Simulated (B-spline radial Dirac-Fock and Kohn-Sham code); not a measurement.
# Magnetic form factor of the 3d shell of Hs⁸³⁺

System: hassium as Hs⁸³⁺ in the configuration [Ar] 3d7 (predicted ground configuration).

Model: configuration-average Dirac-Fock orbitals. Program: a radial finite-basis atomic code. ⟨j_K⟩ is the integral of the 3d radial density with the spherical Bessel function j_K(4πsr), s = sin θ/λ.

| s (Å⁻¹) | ⟨j0⟩ | ⟨j2⟩ | ⟨j4⟩ |
| --- | --- | --- | --- |
| 0 | 1.0000 | 0.0000 | 0.0000 |
| 0.03 | 0.9999 | 0.0000 | 0.0000 |
| 0.04 | 0.9998 | 0.0001 | 0.0000 |
| 0.05 | 0.9998 | 0.0001 | 0.0000 |
| 0.07 | 0.9995 | 0.0002 | 0.0000 |
| 0.08 | 0.9994 | 0.0003 | 0.0000 |
| 0.1 | 0.9990 | 0.0004 | 0.0000 |
| 0.13 | 0.9983 | 0.0007 | 0.0000 |
| 0.16 | 0.9975 | 0.0010 | 0.0000 |
| 0.21 | 0.9956 | 0.0017 | 0.0000 |
| 0.26 | 0.9933 | 0.0027 | 0.0000 |
| 0.33 | 0.9893 | 0.0043 | 0.0000 |
| 0.41 | 0.9835 | 0.0066 | 0.0000 |
| 0.52 | 0.9736 | 0.0105 | 0.0000 |
| 0.66 | 0.9578 | 0.0167 | 0.0001 |
| 0.83 | 0.9341 | 0.0260 | 0.0003 |
| 1.04 | 0.8984 | 0.0397 | 0.0007 |
| 1.31 | 0.8438 | 0.0602 | 0.0016 |

Radial moments of the shell: ⟨r²⟩ = 0.01344, ⟨r⁴⟩ = 0.0003038, ⟨r⁶⟩ = 1.037e-05 in powers of bohr.

Values without a named source are computed, but for edge energies of neutral atoms, which are taken from tables.
